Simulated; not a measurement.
The numbers below are computed, except where a source is named.
Exchange energies: the exact (Fock) value of the Kohn-Sham orbitals and density-functional approximations, in hartree. Species: Mo [Kr] 4d5 5s1; O4+ [He] 2s2; Lr2+ [Rn] 5f14 7s1; Fr4+ [Hg] 6p3; Rn [Rn]. Code: a radial shooting solver on a logarithmic mesh with Libxc functionals. Model: non-relativistic Kohn-Sham, exchange-only B88, spin-polarised, spherical densities, point nucleus. Every spin shell is full or empty, so the densities are truly spherical. Functionals are evaluated on that one density, not self-consistently.

functional        Mo       O4+      Lr2+      Fr4+        Rn
exact       -119.752  -5.94637  -519.442  -393.245  -387.315
LDA          -113.57   -5.1917   -502.01   -378.66   -372.91
PBE          -119.29   -5.8911   -517.89   -391.76   -385.85
AM05         -114.03   -5.3504   -502.82   -379.39   -373.61
SOGGA        -116.90   -5.6280   -511.16   -386.23   -380.38
TPSS         -119.56   -5.9775   -517.06   -391.35   -385.45
revTPSS      -118.75   -5.9647   -515.00   -389.58   -383.70
SCAN         -120.06   -5.9249   -519.50   -393.30   -387.38
MS2          -119.19   -5.9799   -516.05   -390.48   -384.59

Cost: 5 timed runs behind this took 0.12 to 0.53 s of wall time each (median 0.44 s), on one thread (processor not recorded).
